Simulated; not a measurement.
Input:

Input:
```yaml
crystal:
  periodic: [false, false, false]
  atoms:
    - {symbol: Zr, position_ang: [-0.00000000, -0.00000000, -0.29471518]}
    - {symbol: O, position_ang: [0.00000000, 0.00000000, 1.47357589]}
basis:
  gaussian:
    orbitals: def2-TZVP
hamiltonian:
  xc: {name: PBE}
total_charge: -1
magnetization: {spin_polarized: true, initial_magnetization: 1}
relax: {f_tol: 0.003, max_steps: 100}
```

Q: Which total energy does the run end on?

A: -122.26451 Eh (PBE/def2-TZVP). The basis has 71 functions.

The spin state was set by rule; other spins were not relaxed.
